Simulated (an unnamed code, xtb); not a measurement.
One start relaxed at several levels (xtb for GFN2-xTB, else the unnamed code in def2-TZVP; the unnamed code runs restricted): Ge2H10Si2 (intended: SMILES [SiH3][SiH]([GeH3])[GeH3]), force-field geometry of the drawing.

```xyz
14

Si    -2.1217    -0.1647    -0.0323
Si    -0.0398     0.4253     0.5122
Ge     1.1555    -1.4630     1.1024
Ge     0.9681     1.4263    -1.3113
H     -2.7628    -0.8106     1.1225
H     -2.0774    -1.1053    -1.1616
H     -2.8824     1.0329    -0.4176
H     -0.0698     1.3665     1.6411
H      0.4748    -2.1418     2.3181
H      1.1782    -2.4449    -0.0964
H      2.6055    -1.0581     1.4710
H      2.4182     1.8278    -0.9400
H      0.1615     2.6865    -1.7155
H      0.9920     0.4231    -2.4925
```
Charge 0, spin multiplicity 1.

Bonds are judged by distance (1.2 times the sum of covalent radii, 1.32 for bridging hydrogen, 1.5 where pieces are held stiffly; atoms across a flat four-ring of two O, N, S or halogen bridges, and doubly bridged s-block atoms, are not joined).

```csv
level,first stationary point,lowering from it (kcal/mol),final structure,point group,Ge–Si bonds (Å),Si–Si bonds (Å),Ge–H bonds (Å),lowest mode (cm⁻¹),"rough cost (core-s, shared machine)"
GFN2-xTB,minimum,0.0,same bonds,Cs,2.352,2.331,1.502,22,-
PBE,minimum,0.0,same bonds,Cs,2.396,2.348,1.548 to 1.549,63,500
B3LYP (VWN5),minimum,0.0,same bonds,Cs,(withheld),(withheld),(withheld),67,1000
```

### Question
Estimate the withheld B3LYP (VWN5) entries.

### Answer

- B3LYP (VWN5), Ge–Si bonds (Å): 2.402
- B3LYP (VWN5), Si–Si bonds (Å): 2.352
- B3LYP (VWN5), Ge–H bonds (Å): 1.541
